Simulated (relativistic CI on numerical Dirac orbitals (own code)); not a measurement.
Radial Dirac CI calculation of Er37+.

Command:

```sh
python run_levels.py task.json out
```

Input:

```
atom Er  Z=68  charge=37  electrons=31
nucleus A=166  rms_radius_fm=5.2516
hamiltonian dirac-coulomb  breit=on  qed=on  c_scale=1.25
orbitals kli  potential=per-configuration
slater_scale 1
correlation none
mixing on
grid step=0.0125 r_max=3.9
scf mixing=0.4 start=green max_iterations=150 tolerance=2e-08 node_fill=0.05
configurations
  [Ar] 3d10 4s2 4p
  [Ar] 3d10 4s 4p2
end
```

Output:

```
SCF 1: [Ar] 3d10 4s2 4p
 iter      energy (Ha)   residual   last orbital (Ha)
    1    -11898.161014   6.49e+00    -86.37383
    2    -11999.612379   3.64e+00    -73.40387
    3    -12043.864501   2.17e-01    -59.58067
    4    -12044.097826   1.56e-01    -59.65906
    5    -12044.183308   1.12e-03    -59.16700
    6    -12044.183357   2.41e-04    -59.16872
    7    -12044.183375   2.82e-05    -59.16777
    8    -12044.183374   2.25e-06    -59.16785
    9    -12044.183374   5.50e-07    -59.16785
   10    -12044.183374   2.93e-09    -59.16785
SCF 2: [Ar] 3d10 4s 4p2
 iter      energy (Ha)   residual   last orbital (Ha)
    1    -11893.491035   6.51e+00    -86.37383
    2    -11995.626254   3.64e+00    -73.32946
    3    -12040.060002   2.17e-01    -59.44461
    4    -12040.298867   1.55e-01    -59.53368
    5    -12040.381661   7.98e-04    -59.04135
    6    -12040.381713   2.35e-04    -59.04122
    7    -12040.381724   2.68e-05    -59.04046
    8    -12040.381724   8.34e-07    -59.04051
    9    -12040.381724   5.44e-07    -59.04051
   10    -12040.381724   9.61e-10    -59.04051
orbital energies (Ha): 3s -132.2125  3p1/2 -125.3807  3p3/2 -120.9599  3d3/2 -109.1245  3d5/2 -108.0833  4s -63.4724  4p1/2 -60.5836  4p3/2 -59.1678
configuration averages (Ha): Dirac-Coulomb, Breit, QED
  4s2 4p                      -12044.183374    7.710595    6.944338
  4s 4p2                      -12040.381724    7.716862    6.920659
levels: no., configuration, term, J, E (cm-1), weight
   1 4s2 4p                 2P*  1/2              0.0  1.00
   2 4s2 4p                 2P*  3/2         304855.2  1.00
   3 4s 4p2                 4P   1/2         603898.7  0.73
   4 4s 4p2                 4P   3/2         823611.9  0.95
   5 4s 4p2                 4P   5/2         890785.6  0.58
   6 4s 4p2                 2D   3/2         998650.0  0.78
   7 4s 4p2                 2P   1/2        1022112.9  0.71
   8 4s 4p2                 2D   5/2        1182234.6  0.58
   9 4s 4p2                 2S   1/2        1320287.0  0.68
  10 4s 4p2                 2P   3/2        1348396.3  0.78
lowest total energy -12030.454459 Ha
end: converged
```

Against the reference input this run has: speed of light × 1.25. The reference run ends at -12254.863191 Ha with Breit and QED terms. With a changed speed of light or nuclear radius the levels are not those of the real ion, and the QED model is not rescaled.
